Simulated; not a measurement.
Nb(OEt)4 (C₈H₂₀NbO₄). The state is a doublet with charge 0. Geometry r2SCAN-D4/def2-SVP; atoms count from 1.

```xyz
33

Nb   -0.3540   -0.2362   -0.3169
O    -0.7149    0.5483    1.3864
C    -0.2116    0.6972    2.6858
C    -0.2614   -0.6060    3.4660
H     0.8294    1.0782    2.6428
H    -0.8147    1.4691    3.2011
H     0.1160   -0.4633    4.4910
H    -1.2950   -0.9818    3.5237
H     0.3550   -1.3772    2.9753
O     0.3723   -1.8256   -1.0906
C     1.5327   -2.6089   -1.0243
C     1.8399   -3.0706    0.3909
H     1.3953   -3.4851   -1.6859
H     2.3881   -2.0281   -1.4254
H     2.7359   -3.7117    0.4075
H     2.0276   -2.2068    1.0506
H     0.9948   -3.6435    0.8051
O     1.2136    0.8021   -0.6398
C     1.7214    2.0525   -1.0184
C     1.6325    3.0587    0.1167
H     2.7749    1.9209   -1.3315
H     1.1701    2.4268   -1.9046
H     2.0301    4.0372   -0.1972
H     0.5865    3.1921    0.4364
H     2.2131    2.7121    0.9865
O    -2.1557   -0.4753   -0.8679
C    -3.2552    0.0208   -1.5797
C    -2.8588    0.5700   -2.9395
H    -3.9821   -0.8043   -1.7016
H    -3.7581    0.8054   -0.9802
H    -3.7430    0.9333   -3.4870
H    -2.1534    1.4102   -2.8308
H    -2.3712   -0.2106   -3.5446
```

In the def2 sets Nb takes a core potential; there is no spin–orbit coupling. Single mean-field runs in def2-TZVP are fitted with def2-universal-jkfit. No other spin state of charge 0 was run.

(1) Estimate the Mulliken populations of the heavy atoms from the PBE0/def2-TZVP orbitals of the program.

(2) Where does the spin sit?

(3) And the Mayer bond orders between bonded heavy atoms (over 0.3)?

Answers

(1) 
```
atom  charge (e)  spin (α − β)  d electrons
 Nb1        1.44          1.02         2.84
  O2       -0.56         -0.01            –
  C3        0.00          0.00            –
  C4       -0.36          0.00            –
 O10       -0.56          0.00            –
 C11        0.01          0.00            –
 C12       -0.38          0.00            –
 O18       -0.55         -0.01            –
 C19       -0.01         -0.01            –
 C20       -0.36          0.00            –
 O26       -0.56         -0.01            –
 C27        0.00          0.00            –
 C28       -0.38          0.00            –
```
Mulliken values and Mayer orders depend strongly on the basis.

(2) Summed by element: Nb 1.02, O -0.02, C 0.00, H 0.00, of 1 unpaired in all. Largest on single atoms: Nb1 1.02, O18 -0.01, O2 -0.01.

(3) Nb1–O2 0.93 (1.91 Å); Nb1–O10 0.93 (1.91 Å); Nb1–O18 0.95 (1.91 Å); Nb1–O26 0.93 (1.90 Å); O2–C3 0.96 (1.40 Å); C3–C4 1.01 (1.52 Å); O10–C11 0.98 (1.40 Å); C11–C12 1.00 (1.52 Å); O18–C19 0.98 (1.40 Å); C19–C20 1.01 (1.52 Å); O26–C27 0.97 (1.40 Å); C27–C28 1.01 (1.52 Å).
